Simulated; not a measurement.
Results of a calculation; reference values are marked as such.
The americium ion Am4+, configuration [Xe] 4f14 5d10 5f5 6s1 6p6 6d1 (not the ground configuration).

Code: a radial shooting solver on a logarithmic mesh with Libxc functionals. Model: scalar-relativistic Kohn-Sham, BLYP, spin-polarised, spherical densities, finite nucleus; open shells are filled with parallel spins first (spin-orbit coupling, left out, can overturn this in heavy ions); Fermi nuclear charge, rms radius 5.9048 fm.

Energy parts (hartree):
total: -30362.6113
kinetic: 36153.6057
electron-nucleus: -77107.2339
Hartree: 11090.9070
exchange-correlation: -499.8901

Orbitals (lengths in bohr, moments of r in powers of bohr; r(max) is where P^2 peaks; r(90%) holds 90 % of the orbital's charge):
[
 {"orbital": "1s up", "occ.": "1", "eigenvalue (hartree)": "-4610.536", "r(max)": "0.007663", "<1/r>": "130.0", "r(90%)": "0.0242", "<r>": "0.01301"},
 {"orbital": "1s down", "occ.": "1", "eigenvalue (hartree)": "-4610.533", "r(max)": "0.007663", "<1/r>": "130.0", "r(90%)": "0.0242", "<r>": "0.01301"},
 {"orbital": "2s up", "occ.": "1", "eigenvalue (hartree)": "-874.3292", "r(max)": "0.04596", "<1/r>": "30.67", "r(90%)": "0.0854", "<r>": "0.05460"},
 {"orbital": "2s down", "occ.": "1", "eigenvalue (hartree)": "-874.3258", "r(max)": "0.04596", "<1/r>": "30.67", "r(90%)": "0.0854", "<r>": "0.05460"},
 {"orbital": "2p up", "occ.": "3", "eigenvalue (hartree)": "-718.8602", "r(max)": "0.03962", "<1/r>": "25.17", "r(90%)": "0.0840", "<r>": "0.05131"},
 {"orbital": "2p down", "occ.": "3", "eigenvalue (hartree)": "-718.8570", "r(max)": "0.03962", "<1/r>": "25.17", "r(90%)": "0.0840", "<r>": "0.05131"},
 {"orbital": "3s up", "occ.": "1", "eigenvalue (hartree)": "-224.3906", "r(max)": "0.1303", "<1/r>": "11.27", "r(90%)": "0.207", "<r>": "0.1409"},
 {"orbital": "3s down", "occ.": "1", "eigenvalue (hartree)": "-224.3653", "r(max)": "0.1303", "<1/r>": "11.28", "r(90%)": "0.207", "<r>": "0.1409"},
 {"orbital": "3p up", "occ.": "3", "eigenvalue (hartree)": "-181.5462", "r(max)": "0.1339", "<1/r>": "9.738", "r(90%)": "0.218", "<r>": "0.1459"},
 {"orbital": "3p down", "occ.": "3", "eigenvalue (hartree)": "-181.5198", "r(max)": "0.1338", "<1/r>": "9.739", "r(90%)": "0.218", "<r>": "0.1459"},
 {"orbital": "3d up", "occ.": "5", "eigenvalue (hartree)": "-146.0581", "r(max)": "0.1096", "<1/r>": "9.000", "r(90%)": "0.206", "<r>": "0.1329"},
 {"orbital": "3d down", "occ.": "5", "eigenvalue (hartree)": "-146.0367", "r(max)": "0.1096", "<1/r>": "9.001", "r(90%)": "0.206", "<r>": "0.1329"},
 {"orbital": "4s up", "occ.": "1", "eigenvalue (hartree)": "-59.55370", "r(max)": "0.2896", "<1/r>": "4.933", "r(90%)": "0.435", "<r>": "0.3041"},
 {"orbital": "4s down", "occ.": "1", "eigenvalue (hartree)": "-59.53498", "r(max)": "0.2897", "<1/r>": "4.932", "r(90%)": "0.435", "<r>": "0.3041"},
 {"orbital": "4p up", "occ.": "3", "eigenvalue (hartree)": "-45.56689", "r(max)": "0.3110", "<1/r>": "4.305", "r(90%)": "0.474", "<r>": "0.3288"},
 {"orbital": "4p down", "occ.": "3", "eigenvalue (hartree)": "-45.55043", "r(max)": "0.3111", "<1/r>": "4.305", "r(90%)": "0.474", "<r>": "0.3288"},
 {"orbital": "4d up", "occ.": "5", "eigenvalue (hartree)": "-32.08397", "r(max)": "0.3138", "<1/r>": "3.888", "r(90%)": "0.503", "<r>": "0.3406"},
 {"orbital": "4d down", "occ.": "5", "eigenvalue (hartree)": "-32.06567", "r(max)": "0.3138", "<1/r>": "3.888", "r(90%)": "0.503", "<r>": "0.3405"},
 {"orbital": "4f up", "occ.": "7", "eigenvalue (hartree)": "-18.02976", "r(max)": "0.2707", "<1/r>": "3.549", "r(90%)": "0.515", "<r>": "0.3338"},
 {"orbital": "4f down", "occ.": "7", "eigenvalue (hartree)": "-18.00313", "r(max)": "0.2708", "<1/r>": "3.549", "r(90%)": "0.515", "<r>": "0.3337"},
 {"orbital": "5s up", "occ.": "1", "eigenvalue (hartree)": "-14.79845", "r(max)": "0.5969", "<1/r>": "2.249", "r(90%)": "0.883", "<r>": "0.6262"},
 {"orbital": "5s down", "occ.": "1", "eigenvalue (hartree)": "-14.71564", "r(max)": "0.5961", "<1/r>": "2.256", "r(90%)": "0.880", "<r>": "0.6248"},
 {"orbital": "5p up", "occ.": "3", "eigenvalue (hartree)": "-10.40085", "r(max)": "0.6645", "<1/r>": "1.933", "r(90%)": "1.00", "<r>": "0.7058"},
 {"orbital": "5p down", "occ.": "3", "eigenvalue (hartree)": "-10.29529", "r(max)": "0.6632", "<1/r>": "1.940", "r(90%)": "0.999", "<r>": "0.7037"},
 {"orbital": "5d up", "occ.": "5", "eigenvalue (hartree)": "-5.91989", "r(max)": "0.7462", "<1/r>": "1.618", "r(90%)": "1.19", "<r>": "0.8195"},
 {"orbital": "5d down", "occ.": "5", "eigenvalue (hartree)": "-5.79103", "r(max)": "0.7437", "<1/r>": "1.626", "r(90%)": "1.18", "<r>": "0.8164"},
 {"orbital": "6s up", "occ.": "1", "eigenvalue (hartree)": "-3.55138", "r(max)": "1.244", "<1/r>": "0.9923", "r(90%)": "1.88", "<r>": "1.336"},
 {"orbital": "6s down", "occ.": "0", "eigenvalue (hartree)": "-3.40698", "r(max)": "1.246", "<1/r>": "0.9842", "r(90%)": "1.90", "<r>": "1.346"},
 {"orbital": "6p up", "occ.": "3", "eigenvalue (hartree)": "-2.41328", "r(max)": "1.467", "<1/r>": "0.8088", "r(90%)": "2.28", "<r>": "1.604"},
 {"orbital": "6p down", "occ.": "3", "eigenvalue (hartree)": "-2.29503", "r(max)": "1.479", "<1/r>": "0.7945", "r(90%)": "2.32", "<r>": "1.628"},
 {"orbital": "5f up", "occ.": "5", "eigenvalue (hartree)": "-1.81879", "r(max)": "0.9325", "<1/r>": "1.124", "r(90%)": "1.80", "<r>": "1.158"},
 {"orbital": "5f down", "occ.": "0", "eigenvalue (hartree)": "-1.67580", "r(max)": "0.9273", "<1/r>": "1.119", "r(90%)": "1.83", "<r>": "1.171"},
 {"orbital": "6d up", "occ.": "1", "eigenvalue (hartree)": "-1.33230", "r(max)": "1.919", "<1/r>": "0.5858", "r(90%)": "3.14", "<r>": "2.169"},
 {"orbital": "6d down", "occ.": "0", "eigenvalue (hartree)": "-1.26107", "r(max)": "1.961", "<1/r>": "0.5642", "r(90%)": "3.25", "<r>": "2.239"},
 {"orbital": "7s up", "occ.": "0", "eigenvalue (hartree)": "-1.23172", "r(max)": "2.689", "<1/r>": "0.4496", "r(90%)": "3.97", "<r>": "2.846"},
 {"orbital": "7s down", "occ.": "0", "eigenvalue (hartree)": "-1.19362", "r(max)": "2.749", "<1/r>": "0.4381", "r(90%)": "4.06", "<r>": "2.911"},
 {"orbital": "7p up", "occ.": "0", "eigenvalue (hartree)": "-0.93359", "r(max)": "3.261", "<1/r>": "0.3727", "r(90%)": "4.78", "<r>": "3.423"}
]

The highest occupied level is 6d up at -36.254 eV. The configuration is held as typed, so some empty levels lie below it. The spin density at the nucleus is 2053 e/bohr^3 (1s 6, 2s -1, 3s -16, 4s 16, 5s -64, 6s 2112). The electron density at the nucleus is 8.755e+06 e/bohr^3 (large components only). Spin moment in Bohr magnetons: 7.

Run time: the run behind this took 0.47 s (wall time) on one thread of Arm Neoverse N1. The host was shared, so the time is rough.
